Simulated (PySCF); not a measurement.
Someone meant to run CASSCF(6,8)/STO-3G in PySCF on H$_{2}$GeIN, singlet, at a GFN2-xTB geometry (all electrons, no relativity).

Here is a job for PySCF.
```python
from pyscf import gto, scf, mcscf
import numpy

mol = gto.Mole()
mol.atom = '''
    Ge   -0.84746526   -0.85586437    0.78835860
    I     0.59778339    0.91042012   -0.40128572
    N    -0.52527110   -2.21564917   -0.36191164
    H     0.04841666   -2.22660865   -1.19354290
    H    -0.93515053   -3.12845349   -0.23240750
'''
mol.basis = 'sto-3g'
mol.verbose = 4
mol.build()

mf = scf.RHF(mol)
mf.kernel()
mc = mcscf.CASSCF(mf, 53, 6)
mc.fix_spin_(ss=0.0)
mc.kernel()
occ = numpy.linalg.eigvalsh(mc.fcisolver.make_rdm1(mc.ci, mc.ncas, mc.nelecas))[::-1]
ss = mc.fcisolver.spin_square(mc.ci, mc.ncas, mc.nelecas)[0]
print('natural occupations', occ.round(4), ' <S^2>', round(ss, 4))
```

The log (banner, timings and long lists left out):

```
method = RHF
initial guess = minao
damping factor = 0
level_shift factor = 0
DIIS = <class 'pyscf.scf.diis.CDIIS'>
diis_start_cycle = 1
diis_space = 8
diis_damp = 0
SCF conv_tol = 1e-09
SCF conv_tol_grad = None
SCF max_cycles = 50
direct_scf = True
direct_scf_tol = 1e-13
Set gradient conv threshold to 3.16228e-05
Initial guess from minao.
init E= -8932.49836461078
  HOMO = -0.583324755665199  LUMO = -0.335587269309888  gap/eV = 6.74128
cycle= 1 E= -8957.31122418204  delta_E= -24.8  |g|= 0.379  |ddm|= 2.82
  HOMO = -0.182252279462676  LUMO = 0.178019930145192  gap/eV = 9.80351
cycle= 2 E= -8957.38856306785  delta_E= -0.0773  |g|= 0.117  |ddm|= 0.881
  HOMO = -0.229211452283523  LUMO = 0.180981226582642  gap/eV = 11.16191
cycle= 3 E= -8957.39537710707  delta_E= -0.00681  |g|= 0.0387  |ddm|= 0.275
  HOMO = -0.232980195408229  LUMO = 0.178148464817708  gap/eV = 11.18738
cycle= 4 E= -8957.39650948302  delta_E= -0.00113  |g|= 0.015  |ddm|= 0.0936
  HOMO = -0.234912956017309  LUMO = 0.177423744504844  gap/eV = 11.22025
cycle= 5 E= -8957.39672975482  delta_E= -0.00022  |g|= 0.00363  |ddm|= 0.0553
  HOMO = -0.234835450484625  LUMO = 0.177870096469749  gap/eV = 11.23029
cycle= 6 E= -8957.39674625564  delta_E= -1.65e-05  |g|= 0.000432  |ddm|= 0.017
  HOMO = -0.23483053231466  LUMO = 0.177776503517536  gap/eV = 11.22761
cycle= 7 E= -8957.39674649089  delta_E= -2.35e-07  |g|= 0.000119  |ddm|= 0.0018
  HOMO = -0.234835861315365  LUMO = 0.177769047180943  gap/eV = 11.22755
cycle= 8 E= -8957.39674650765  delta_E= -1.68e-08  |g|= 2.87e-05  |ddm|= 0.000463
  HOMO = -0.234835624234693  LUMO = 0.177766822116539  gap/eV = 11.22748
cycle= 9 E= -8957.39674650881  delta_E= -1.16e-09  |g|= 6.05e-06  |ddm|= 0.00013
  HOMO = -0.234835869443345  LUMO = 0.177766245278992  gap/eV = 11.22748
cycle= 10 E= -8957.39674650883  delta_E= -1.46e-11  |g|= 1.15e-06  |ddm|= 2.13e-05
  HOMO = -0.234835876697117  LUMO = 0.17776658549164  gap/eV = 11.22748
Extra cycle  E= -8957.39674650884  delta_E= -1.27e-11  |g|= 5.87e-07  |ddm|= 3.03e-06
converged SCF energy = -8957.39674650884
Traceback (most recent call last):
  File "input.py", line 20, in <module>
  File "site-packages/pyscf/mcscf/mc1step.py", line 870, in kernel
  File "site-packages/pyscf/mcscf/casci.py", line 878, in check_sanity
AssertionError
```

Problem. Diagnose this run.

Solution. The active space reaches past the basis. The run stops with an error: `AssertionError`. Mend: 8 orbitals.
```diff
 mf.kernel()
-mc = mcscf.CASSCF(mf, 53, 6)
+mc = mcscf.CASSCF(mf, 8, 6)
 mc.fix_spin_(ss=0.0)
```
The mended run converges to -8957.44717 Eh.
